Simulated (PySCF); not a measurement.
Cr(Bz)(CO)3 anion (C₉H₆CrO₃), SMILES [O+]#[C-]->[Cr](<-[C-]#[O+])<-[C-]#[O+].c1ccccc1 (of its parts, which are bonded in the computed structure), charge -1, multiplicity 2.

The structure is a stationary point at PBE-D3(BJ)/def2-SVPD. The spin state was assumed, not searched. The isomer is the one that the SMILES or the coordinates give; other isomers of the formula were not compared.

Two levels are set side by side: PBE/def2-SVPD (PySCF) and CAM-B3LYP/def2-SVPD (PySCF). Same geometry, gas phase. Differences are taken from unrounded values.

```
quantity                 CAM-B3LYP   PBE  PBE minus CAM-B3LYP
-----------------------  ---------  ----  -------------------
α-spin orbital gap (eV)       4.58  1.01                -3.56
β-spin orbital gap (eV)       6.44  2.47                -3.97
```

Rough cost on one machine, each run with all the roots and properties that it gave: CAM-B3LYP against PBE within a factor of 2.
